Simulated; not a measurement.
All-electron atom: Bh IV in [Rn] 5f14 6d4. Calculated with a radial shooting solver on a logarithmic mesh with Libxc functionals: Dirac Kohn-Sham, Wu-Cohen GGA, spin-unpolarised, spherical densities, finite nucleus; open shells fill j = l - 1/2 first; Fermi nuclear charge, rms radius 5.97 fm (estimated from 0.836 A^(1/3) + 0.57 fm).

Spin-orbit splittings of the eigenvalues, e(l+1/2) - e(l-1/2), with zeta = 2 splitting/(2l+1) and mean radii in bohr:

shell,occ.,splitting (eV),zeta (eV),<r> j=l-1/2,<r> j=l+1/2
2p,6,8391,5594,0.03454,0.04705
3p,6,2007,1338,0.1074,0.1297
3d,10,362.3,144.9,0.1108,0.1171
4p,6,561.1,374.0,0.2446,0.2860
4d,10,94.87,37.95,0.2781,0.2894
4f,14,27.35,7.813,0.2696,0.2749
5p,6,154.4,102.9,0.5078,0.5919
5d,10,22.36,8.945,0.6344,0.6613
5f,14,4.091,1.169,0.8209,0.8429
6p,6,27.83,18.55,1.145,1.391
6d,4,2.110,0.8438,1.855,1.958

Time and hardware: the calculation behind this took 0.22 s of wall time on one thread (processor not recorded).
